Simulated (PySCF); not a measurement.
C2H7ClSi2, SMILES Cl[Si@@H]1CC[SiH2]1. Heavy atoms are numbered as in [Cl:1][Si@@H:2]1[CH2:3][CH2:4][SiH2:5]1. Hydrogens are named by the atom that carries them.

Geometry optimised at PBE0-D3(BJ)/def2-SVP. The structure was generated by enumeration; whether it is a known compound was not checked.

Level of theory: r2SCAN/def2-TZVP (PySCF).

ESP charges are fitted to the potential on shells at 1.4 to 2.0 van der Waals radii. Atomic charges (e), one atom of each kind:

```
atom        ESP fit  Mulliken    IAO  meta-Löwdin
----------  -------  --------  -----  -----------
Cl1           -0.14     -0.26  -0.31        -0.30
Si2 (SiH)      0.08      0.34   0.67         0.57
C3 (CH2)      -0.18     -0.31  -0.55        -0.44
C4 (CH2)      -0.29     -0.32  -0.53        -0.42
Si5 (SiH2)     0.18      0.14   0.44         0.34
H on Si2       0.00     -0.03  -0.12        -0.09
H on C3        0.09      0.12   0.15         0.12
H on C4        0.11      0.12   0.15         0.13
H on Si5      -0.04     -0.02  -0.10        -0.08
```

Q: Give the Mayer and Wiberg (Löwdin basis) orders of the bonds. (Estimate from the structure and the level; the computed values follow.)

A: 
```
bond     Mayer  Wiberg
-------  -----  ------
Cl1–Si2   1.10    1.81
Si2–C3    0.96    1.11
C3–C4     0.92    1.24
Si2–Si5   0.96    1.05
C4–Si5    0.95    1.11
```
